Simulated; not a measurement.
Species: Bi2+. Configuration: [Hg] 6p0.5 5f0.5 (fractional occupations, a model configuration). All-electron calculation, scalar-relativistic Kohn-Sham, r2SCAN, spin-unpolarised, spherical densities, finite nucleus; meta-GGA in the generalised Kohn-Sham scheme; Fermi nuclear charge, rms radius 5.5211 fm. Program: a radial shooting solver on a logarithmic mesh with Libxc functionals.

Local quantities along the radius. ELF = 1/(1 + alpha^2) is the electron localisation function; alpha = (tau - tau_W)/tau_unif compares the Pauli kinetic energy density with that of the uniform gas; 4 pi r^2 rho is in e/bohr; s = |grad rho|/(2 (3 pi^2)^(1/3) rho^(4/3)) is the reduced gradient. tau is taken from the large components.

r (bohr)    ELF    alpha  4 pi r^2 rho       s
0.00099   1.000  0.02227         12.94  0.9152
0.001374  0.999  0.02496         20.47  0.7870
0.001908  0.999  0.02936         31.56  0.6984
0.002648  0.999  0.03676         46.97  0.6429
0.003677  0.998  0.04995         66.59  0.6165
0.005104  0.994  0.07549         88.36  0.6177
0.007085  0.983   0.1307         107.3  0.6462
0.009835  0.934   0.2650         116.3  0.6974
0.01376   0.722   0.6205         111.9  0.7348
0.01911   0.391    1.247         103.3  0.6306
0.02652   0.375    1.291         111.8  0.3656
0.03682   0.644   0.7431         142.3  0.2858
0.05111   0.734   0.6027         157.6  0.4008
0.07095   0.468    1.065         133.5  0.4707
0.09849   0.399    1.228         127.8  0.2418
0.1367    0.698   0.6573         148.7  0.2813
0.1898    0.508   0.9834         109.8  0.4881
0.2656    0.359    1.335         86.24  0.1856
0.3687    0.715   0.6317         99.20  0.2804
0.5118    0.506   0.9882         57.09  0.5572
0.7105    0.361    1.331         29.61  0.4004
0.9863    0.666   0.7075         22.53  0.4455
1.369     0.521   0.9585         11.28  0.7165
1.901     0.364    1.323         4.144  0.9992
2.639     0.282    1.597         1.225   1.601
3.663     0.016    7.953        0.2601   2.505
5.125     0.003    19.10        0.1037   1.446
7.115     0.003    19.26       0.06387   2.215
9.877     0.001    39.88       0.01526   5.964
13.71     0.000    228.3     0.0008028   23.19

On this mesh the ELF has minima near r = 0.022, 0.084, 0.22, 0.60 bohr, which separate the shells, and maxima near 0.051 (0.73), 0.14 (0.70), 0.37 (0.71), 0.99 (0.67).

Self-consistent cycle (total energy in hartree, residual of the potential): 1: -21503.02031, 2e+01; 2: -21520.90429, 7e+00; 3: -21525.35155, 1e+00; 4: -21525.60602, 7e-01; 5: -21525.66277, 4e-02; 6: -21525.67528, 6e-03; 7: -21525.67539, 1e-03; 8: -21525.67539, 5e-04; 9: -21525.67539, 4e-05; 10: -21525.67539, 3e-06.

The run behind this took 0.16 s of wall time on one thread (processor not recorded).
